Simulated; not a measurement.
`[OH][GeH]([F])[SiH2]Cl` + `CB(N)[SiH3]` → `[OH][GeH]([F])[SiH3]` + `CB(N)[SiH2]Cl`  (redistribution)

Computed with an electronic-structure code on PBE0-D4/def2-TZVP structures; ΔE is electronic, products minus reactants. CCSD(T)/CBS is the MP2 limit (def2-TZVPP, def2-QZVPP) plus CCSD(T) − MP2 in def2-TZVPP, frozen cores. DFT in def2-TZVPP. For Ge outer-core shells are correlated without core-valence functions, which leaves a few kJ/mol of doubt a bond. Scalar relativity is left out up to krypton. Each species was taken in one conformer, which may not be the lowest.

```json
{"level": "r2SCAN-D4", "ΔE (kcal/mol)": "-1.8"}
{"level": "ωB97X-V", "ΔE (kcal/mol)": "-2.4"}
{"level": "PBE", "ΔE (kcal/mol)": "-1.7"}
{"level": "SCS-MP2/def2-TZVPP", "ΔE (kcal/mol)": "-2.6"}
{"level": "CCSD(T)/def2-TZVPP", "ΔE (kcal/mol)": "-2.3"}
{"level": "HF/def2-QZVPP", "ΔE (kcal/mol)": "-3.4"}
{"level": "SCS-MP2/def2-QZVPP", "ΔE (kcal/mol)": "-2.6"}
{"level": "CCSD/CBS(def2)", "ΔE (kcal/mol)": "-2.6"}
```

Task: What does CCSD(T)/CBS give? (An estimate is asked.)

Result: The calculation gave: -2.3 kcal/mol. The listed levels differ from it by 0.5, -0.1, 0.6, -0.3, 0.0, -1.1, -0.3, -0.3 kcal/mol.

Largest T1 diagnostic among the species: 0.013.

In def2-TZVPP, CCSD(T) changes the Hartree–Fock value by +1.1 kcal/mol (the triples alone add +0.2 kcal/mol) and MP2 changes it by +1.0 kcal/mol.

CCSD(T)/CBS has its own doubt, a few kJ/mol and more with outer-core shells, so smaller differences from it don't rank the levels.

Wall-clock times of runs on species here (9 to 12 atoms): PBE0-D4/def2-TZVPP single point (4 runs), 2.7 to 5 s each; wB97X-V/def2-TZVPP single point (4 runs), 6.5 to 14 s each; PBE0-D4/def2-TZVP relaxation (4 runs), 27 to 54 s each; PBE0-D4/def2-TZVP vibrational analysis (2 runs), 94 s to 3.9 min each. They ran on 2 to 4 threads of various Arm Neoverse and Intel Xeon processors. The hosts were shared, and the program was a development build.
